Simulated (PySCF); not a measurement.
[(1R,2S)-2-fluorocyclopropyl]methanol (C₄H₇FO), SMILES OC[C@H]1C[C@@H]1F.

The structure is a stationary point at PBE0-D3(BJ)/def2-SVP. Other conformers were not sampled.

Two levels are set side by side: TDA-PBE/def2-SVPD (PySCF) and TDA-LC-ωPBE/def2-SVPD (PySCF). Vertical, same geometry. The lowest singlet is HOMO→LUMO 99 % with PBE and HOMO→LUMO 64 %, HOMO−2→LUMO 17 % with the other functional; states are paired by order. Differences are taken from unrounded values.

| quantity | TDA-LC-ωPBE |
|---|---|
| lowest singlet excitation (eV) | 7.63 |
| lowest triplet excitation (TDA) (eV) | 7.22 |

What does TDA-PBE give, and how far is it from TDA-LC-ωPBE? (An estimate is asked for; the answer gives what the named calculation found.)


| quantity | TDA-PBE | TDA-PBE minus TDA-LC-ωPBE |
|---|---|---|
| lowest singlet excitation (eV) | 6.19 | -1.44 |
| lowest triplet excitation (TDA) (eV) | 5.99 | -1.23 |

Functionals without exact exchange tend to place singlet excitations lower, as here. Differences between two approximate levels are no errors against the true value.

Rough cost on one machine, each run with all the roots and properties that it gave: TDA-LC-ωPBE against TDA-PBE about 4 times.
